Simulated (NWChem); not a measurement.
Molecule: BH$_{2}$OF$_{3}$; SMILES of its parts FB(F)F.O

```xyz
7

B     -0.0011     0.2612     0.0285
F      1.0950     0.3019     0.8219
F     -1.1939     0.3157     0.6654
F      0.0845     0.8982    -1.1443
O      0.0172    -1.4313    -0.4224
H     -0.7691    -1.8238    -0.0159
H      0.7846    -1.8209     0.0211
```
Atoms are numbered in this order, from 1.

Program: NWChem. Geometry: optimised at PBE0/def2-SVP. Atomic charges in e: unrestrained fits to the electrostatic potential beside Mulliken populations; buried atoms are poorly determined by the fit.

Question: Predict the results for B3LYP/def2-SVP. Quantities: ESP B1; Mulliken B1; ESP F2; Mulliken F2; ESP F3; Mulliken F3; ESP F4; Mulliken F4; ESP O5; Mulliken O5; relative RMS misfit of the potential (%).

Answer: 
| Property | Result |
|---|---|
| ESP B1 | 0.93 |
| Mulliken B1 | 0.21 |
| ESP F2 | -0.40 |
| Mulliken F2 | -0.18 |
| ESP F3 | -0.40 |
| Mulliken F3 | -0.18 |
| ESP F4 | -0.36 |
| Mulliken F4 | -0.14 |
| ESP O5 | -0.59 |
| Mulliken O5 | -0.13 |
| relative RMS misfit of the potential (%) | 10 |
